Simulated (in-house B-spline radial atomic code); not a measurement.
Spin-orbit splittings of orbital energies (j = l + 1/2 less j = l - 1/2) and ratios of mean radii (lower j over upper j) along the 53-electron series, configuration [Kr] 4d10 4f7. Computed with a radial B-spline atomic code at the basis-set limit: Dirac-Hartree-Fock, average of the configuration, finite nuclei.

For ions that NIST doesn't list, the configuration is carried over from the isoelectronic series.

```json
{"ion": "Lr50+", "Z": "103", "splitting of 4f (eV)": "27.246", "radius ratio of 4f": "0.98459", "splitting of 3d (eV)": "308.53", "radius ratio of 3d": "0.95206", "splitting of 3p (eV)": "1652.99", "radius ratio of 3p": "0.84791"}
{"ion": "Rf51+", "Z": "104", "splitting of 4f (eV)": "28.8", "radius ratio of 4f": "0.98427", "splitting of 3d (eV)": "322.8", "radius ratio of 3d": "0.95108", "splitting of 3p (eV)": "1744.47", "radius ratio of 3p": "0.84404"}
{"ion": "Db52+", "Z": "105", "splitting of 4f (eV)": "?", "radius ratio of 4f": "?", "splitting of 3d (eV)": "?", "radius ratio of 3d": "?", "splitting of 3p (eV)": "?", "radius ratio of 3p": "?"}
{"ion": "Sg53+", "Z": "106", "splitting of 4f (eV)": "?", "radius ratio of 4f": "?", "splitting of 3d (eV)": "?", "radius ratio of 3d": "?", "splitting of 3p (eV)": "?", "radius ratio of 3p": "?"}
{"ion": "Bh54+", "Z": "107", "splitting of 4f (eV)": "33.851", "radius ratio of 4f": "0.98329", "splitting of 3d (eV)": "368.72", "radius ratio of 3d": "0.94807", "splitting of 3p (eV)": "2048.62", "radius ratio of 3p": "0.83185"}
{"ion": "Hs55+", "Z": "108", "splitting of 4f (eV)": "35.67", "radius ratio of 4f": "0.98295", "splitting of 3d (eV)": "385.09", "radius ratio of 3d": "0.94704", "splitting of 3p (eV)": "2160.88", "radius ratio of 3p": "0.82758"}
```

(1) Fill in the row of Db52+.

(2) Fill in the row of Sg53+.

(3) With what power of Z does the column «splitting of 3p (eV)» change over this range?

## Answers

(1) splitting of 4f (eV): 30.418; radius ratio of 4f: 0.98395; splitting of 3d (eV): 337.59; radius ratio of 3d: 0.95009; splitting of 3p (eV): 1840.72; radius ratio of 3p: 0.84008.

(2) splitting of 4f (eV): 32.101; radius ratio of 4f: 0.98362; splitting of 3d (eV): 352.89; radius ratio of 3d: 0.94908; splitting of 3p (eV): 1942.01; radius ratio of 3p: 0.83602.

(3) A fit of the logarithm of its size against log Z from Z = 103 to 108 has slope 5.65. An unscreened hydrogenic electron would give 4 at low Z; screening makes the apparent power larger near the neutral end, and relativity raises it again at high Z.

Time and hardware: 6 timed runs behind this needed 0.53 to 1.4 s of wall time each (median 0.93 s), on one thread (processor not recorded).
